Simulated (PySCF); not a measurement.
How do the members of this family differ from one of them?

PySCF, PBE0/def2-SVPD, density fitting, gas phase; each molecule at its own PBE0-D3(BJ)/def2-SVP geometry, one conformer. Singlet excitations by full TDDFT with frozen cores and triplets by Tamm–Dancoff TDDFT. 

Reference: `[CH3][Ge]([CH3])([F])[F]`, with HOMO energy -9.12 eV, LUMO energy 0.07 eV, lowest singlet excitation 8.08 eV, lowest triplet excitation 7.61 eV, mean polarisability 52.8 au and dipole moment 3.62 D.

Changes against it:

```
                      molecule  Δ HOMO energy (eV)  Δ LUMO energy (eV)  Δ lowest singlet excitation (eV)  Δ lowest triplet excitation (eV)  Δ mean polarisability (au)  Δ dipole moment (D)
    [CH3][Ge]([CH3])([Cl])[Cl]               +0.52               -0.39                             -1.12                             -1.17                       +29.4                -0.36
  [CH3][Ge]([CH3])([C]#N)[C]#N               -0.45               -1.04                             -1.11                             -1.83                       +28.2                +1.78
    [CH3][Ge]([CH3])([SH])[SH]               +2.03               -0.22                             -2.54                             -2.54                       +47.3                -2.09
  [CH3][Ge]([CH3])([NH2])[NH2]               +2.09               +0.16                             -1.95                             -1.77                       +20.0                -2.39
  C#[C][Ge]([CH3])([CH3])[C]#C               +1.29               -0.11                             -1.96                             -2.67                       +44.1                -2.88
C=[CH][Ge]([CH3])([CH3])[CH]=C               +1.68               -0.37                             -1.94                             -3.44                       +50.5                -3.50
    [CH3][Ge]([CH3])([Br])[Br]               +0.96               -0.92                             -2.07                             -2.11                       +46.4                -0.60
[CH3][Ge]([CH3])([SiH3])[SiH3]               +1.68               -0.11                             -1.66                             -2.04                       +68.6                -2.52
```

Rows whose labels were lost:

```
row  Δ HOMO energy (eV)  Δ LUMO energy (eV)  Δ lowest singlet excitation (eV)  Δ lowest triplet excitation (eV)  Δ mean polarisability (au)  Δ dipole moment (D)
  P               +1.75               -0.08                             -1.61                             -1.97                       +76.0                -2.41
  Q               +0.78               -0.19                             -1.26                             -1.28                       +40.5                +1.28
  R               +1.49               +0.26                             -1.19                             -0.91                       +33.4                -2.67
```

Which row belongs to which of `[CH3][Ge]([CH3])([GeH3])[GeH3]`, `C[O][Ge]([CH3])([CH3])[O]C` and `[CH3][Ge]([CH3])([N]=C=O)[N]=C=O`?

P = `[CH3][Ge]([CH3])([GeH3])[GeH3]`, Q = `[CH3][Ge]([CH3])([N]=C=O)[N]=C=O` and R = `C[O][Ge]([CH3])([CH3])[O]C`. P and Q are told apart most clearly by the mean polarisability (+76.0 against +40.5 au); P and R are told apart most clearly by the mean polarisability (+76.0 against +33.4 au); Q and R are told apart most clearly by the dipole moment (+1.28 against -2.67 D); P comes close to the labelled row of `[CH3][Ge]([CH3])([SiH3])[SiH3]` in every column.

Which row has the smallest HOMO–LUMO gap and which the largest, and does the HOMO or the LUMO shift more there?

Smallest, counted from the reference: `[CH3][Ge]([CH3])([SH])[SH]`, -2.25 eV (HOMO +2.03, LUMO -0.22), the larger shift being that of the HOMO. Largest: `[CH3][Ge]([CH3])([C]#N)[C]#N`, -0.59 eV (HOMO -0.45, LUMO -1.04), the larger shift being that of the LUMO. The gap of the reference itself lies above all of them.

Fit a straight line for the change of the HOMO energy against that of the dipole moment over the labelled rows, and test it on P, Q and R.

Over the 8 labelled rows the slope is -0.442 eV/D, the intercept +0.53 eV, r = -0.89 and the standard error 0.43 eV. P: predicted +1.60, computed +1.75 eV; Q: predicted -0.03, computed +0.78 eV; R: predicted +1.71, computed +1.49 eV. The mean miss is 0.4 eV, against 0.41 eV for guessing the labelled rows' mean: the line is of no use for them.

Run times: 12 timed runs behind this (TDDFT PBE0/def2-SVPD; inputs of 11 to 19 atoms) needed 59 s to 13 min of wall time each (median 1.7 min), on one thread of Arm Neoverse V1 or Intel Xeon at 2.5 GHz. The hosts were shared with other jobs, which can slow a run.
